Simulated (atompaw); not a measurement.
## Logarithmic derivatives: lithium, PAW (atompaw)

* Element: lithium
* Generator: atompaw 4.2.0.5
* Type: PAW
* Functional: PBE
* Relativity: non-relativistic
* Frozen core: [He]
* Valence charge: 1
* Reference configuration: 2s1 2p0
* Partial waves: 2s (bound): rc 3.00 bohr; 2s channel at 1.95 Ry: rc 3.00 bohr; 2p (bound, empty): rc 3.00 bohr; 2p channel at 0.4 Ry: rc 3.00 bohr; 3d channel at -0.1 Ry: rc 3.00 bohr; 3d channel at 0.7 Ry: rc 3.00 bohr
* Local potential: bessel scheme, radius 2.00 bohr
* Core correction: smooth core density matched at 1.70 bohr
* Augmentation charge: sinc compensation charge, radius 2.90 bohr; PAW radius 3.00 bohr; waves and projectors: custom rrkj vanderbiltortho

The phase is arctan(r·u′/u) with u = r·R(r), unwrapped; energies in Ry, scanned from -2 to 5 Ry. A pole is an energy at which the radial function vanishes at the test radius. The pseudo phase is shifted by a multiple of π to meet the all-electron one at the reference energy, and phase errors are pseudo minus all-electron; the curves can meet again beyond the range given. Levels narrower than the energy grid can be missing from the lists of poles.

Question: For each channel, where are the poles, and over which energies does the pseudopotential scatter like the atom?

Answer:

```
channel  radius (bohr)  reference energy (Ry)  poles, all-electron  poles, pseudo  unbroken range about the reference energy with phases within 0.05 rad  phase error 1 Ry above the reference energy (rad)
      s           3.00                  -0.21                 1.01           1.00                                                              below 2.9                                             -0.001
      p           3.00                  -0.08           0.94, 4.67           0.94                                                              below 2.1                                             +0.000
      d           3.00                  -0.10                 2.73           2.73                                                              below 4.8                                             -0.000
```

Phases in the s channel:

| E (Ry) | all-electron | pseudo |
| --- | --- | --- |
| -2.00 | 1.302 | 1.301 |
| -1.52 | 1.248 | 1.247 |
| -1.04 | 1.145 | 1.145 |
| -0.56 | 0.863 | 0.863 |
| -0.08 | -0.397 | -0.397 |
| 0.40 | -1.313 | -1.314 |
| 0.88 | -1.536 | -1.537 |
| 1.36 | -1.651 | -1.651 |
| 1.84 | -1.756 | -1.756 |
| 2.32 | -1.919 | -1.920 |
| 2.80 | -2.416 | -2.446 |
| 3.28 | -3.893 | -3.981 |
| 3.76 | -4.399 | -4.446 |
| 4.24 | -4.550 | -4.591 |
| 4.72 | -4.625 | -4.671 |

The atompaw run behind this took 0.69 s of wall time on one thread (processor not recorded).
